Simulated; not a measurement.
Values are calculated unless marked as measured or tabulated.
Question: The table gives one normalised radial function P(r) = r R(r) (large component) of Rn75+ in [He] 2s2 2p5 3s1 3p1 (r in bohr). Code: a radial shooting solver on a logarithmic mesh with Libxc functionals. Model: Dirac Kohn-Sham, PBEsol, spin-unpolarised, spherical densities, point nucleus; open shells are shared between the two j in proportion to 2j + 1.

r            P
0.0009966   0.0107
0.001237    0.0159
0.001523    0.0233
0.00189     0.0346
0.002346    0.0511
0.002911    0.0752
0.003585    0.1083
0.004449    0.1571
0.005521    0.2258
0.006853    0.3207
0.008505    0.4487
0.01047     0.6094
0.013       0.8184
0.01613     1.0663
0.02002     1.3360
0.02465     1.5807
0.03059     1.7551
0.03796     1.7559
0.04712     1.4765
0.05801     0.8677
0.072      -0.1083
0.08936    -1.2742
0.1109     -2.3067
0.1365     -2.8235
0.1695     -2.6595
0.2103     -1.9203
0.261      -1.0350
0.3214     -0.4133
0.3989     -0.1065
0.495      -0.0167

Which n and l does it have? It may be an empty orbital.

Answer: n = 3, l = 1: the number of nodes gives n - l - 1 = 1, the rise at small r points to l (this Dirac orbital starts as r^gamma with gamma = sqrt((l + 1)^2 - (Z/c)^2) = 1.90; the j = 3/2 orbital of l + 1 starts with the same power, but with a smaller coefficient, and then steepens), and the extent must fit the shell. The curve is that of 3p3/2; the two j differ most near the nucleus, where j = l - 1/2 has the larger amplitude, and in heavy atoms j = l - 1/2 is also the more compact. 3p3/2: eigenvalue -9314.7 eV, 1 radial node at r = 0.0705 bohr, <r> = 0.152 bohr, 90 % of the charge inside 0.225 bohr.

The calculation behind this took 0.09 s (wall time) on one thread (processor not recorded).
